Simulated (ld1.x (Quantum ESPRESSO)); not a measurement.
# Scattering properties, PAW potential for Np

```
Element                 : neptunium
Generator               : ld1.x (Quantum ESPRESSO) 7.5
Type                    : PAW
Functional              : Wu–Cohen
Relativity              : fully relativistic
Frozen core             : [Xe] 4f14 5d10
Valence charge          : 15
Reference configuration : 5f4 6s2 6p6 6d1 7s1.75 7p0.25
Partial waves           : 6s (bound): rcut 2.25, rcutus 2.40 bohr; 7s (bound): rcut 2.25, rcutus 2.40 bohr; 6p (bound): rcut 2.55, rcutus 3.30 bohr; 7p (bound): rcut 2.55, rcutus 3.30 bohr; 6d (bound): rcut 3.60, rcutus 4.10 bohr; 6d channel at 0.25 Ry: rcut 3.60, rcutus 4.10 bohr; 5f (bound): rcut 1.40, rcutus 1.85 bohr; 5f channel at 3.35 Ry: rcut 1.40, rcutus 1.85 bohr
Local potential         : all-electron potential smoothed inside 4.00 bohr (lloc = -2)
Core correction         : a·sin(br)/r model core inside 0.85 bohr
Augmentation charge     : BESSEL, radius 1.10 bohr
```

Open shells are filled in proportion to 2j + 1 (rel_dist='average').

The phase is arctan(r·u′/u) with u = r·R(r), unwrapped; energies in Ry, scanned from -6 to 5 Ry. A pole is an energy at which the radial function vanishes at the test radius. The pseudo phase is shifted by a multiple of π to meet the all-electron one at the reference energy, and phase errors are pseudo minus all-electron; the curves can meet again beyond the range given. Levels narrower than the energy grid can be missing from the lists of poles.

```json
{"channel": "s", "radius (bohr)": "4.48", "reference energy (Ry)": "-0.34", "poles, all-electron": "-3.67, 0.13, 3.12", "poles, pseudo": "-3.67, 0.13, 3.18", "unbroken range about the reference energy with phases within 0.05 rad": "below 1.2", "phase error 1 Ry above the reference energy (rad)": "+0.004"}
{"channel": "p3/2", "radius (bohr)": "4.48", "reference energy (Ry)": "-0.08", "poles, all-electron": "-1.60, 0.99, 4.37", "poles, pseudo": "-1.60, 1.00, 4.34", "unbroken range about the reference energy with phases within 0.05 rad": "below 2.4", "phase error 1 Ry above the reference energy (rad)": "+0.001"}
{"channel": "d3/2", "radius (bohr)": "4.48", "reference energy (Ry)": "-0.21", "poles, all-electron": "-0.05, 2.16", "poles, pseudo": "-0.05, 2.13", "unbroken range about the reference energy with phases within 0.05 rad": "below 3.6", "phase error 1 Ry above the reference energy (rad)": "-0.006"}
{"channel": "d5/2", "radius (bohr)": "4.48", "reference energy (Ry)": "-0.17", "poles, all-electron": "0.02, 2.26", "poles, pseudo": "0.02, 2.24", "unbroken range about the reference energy with phases within 0.05 rad": "below 3.8", "phase error 1 Ry above the reference energy (rad)": "-0.003"}
{"channel": "f7/2", "radius (bohr)": "4.48", "reference energy (Ry)": "-0.30", "poles, all-electron": "-0.28, 1.57, 4.31", "poles, pseudo": "-0.28, 1.65, 4.36", "unbroken range about the reference energy with phases within 0.05 rad": "below 0.4", "phase error 1 Ry above the reference energy (rad)": "+0.251"}
```

The ghost test of this file was not conclusive.

Phases in the d3/2 channel:

```
E (Ry)  all-electron  pseudo
 -6.00         1.479   1.479
 -5.74         1.477   1.477
 -5.48         1.474   1.474
 -5.22         1.472   1.472
 -4.96         1.469   1.469
 -4.70         1.466   1.466
 -4.44         1.463   1.463
 -4.18         1.460   1.460
 -3.92         1.456   1.456
 -3.66         1.452   1.452
 -3.40         1.447   1.447
 -3.14         1.442   1.442
 -2.88         1.436   1.436
 -2.62         1.429   1.429
 -2.36         1.421   1.421
 -2.10         1.411   1.411
 -1.84         1.400   1.399
 -1.58         1.384   1.384
 -1.32         1.364   1.364
 -1.06         1.334   1.334
 -0.80         1.282   1.282
 -0.54         1.155   1.155
 -0.28        -0.151  -0.152
 -0.02        -1.606  -1.606
  0.24        -1.788  -1.788
  0.50        -1.976  -1.977
  0.76        -2.504  -2.508
  1.02        -3.912  -3.924
  1.28        -4.412  -4.418
  1.54        -4.567  -4.572
  1.80        -4.645  -4.650
  2.06        -4.696  -4.701
  2.32        -4.737  -4.742
  2.58        -4.775  -4.782
  2.84        -4.819  -4.829
  3.10        -4.880  -4.894
  3.36        -4.991  -5.016
  3.62        -5.320  -5.383
  3.88        -6.787  -6.811
  4.14        -7.496  -7.475
  4.40        -7.662  -7.643
  4.66        -7.735  -7.718
  4.92        -7.777  -7.761
```

The run behind this needed 7.6 s on one thread (processor not recorded).
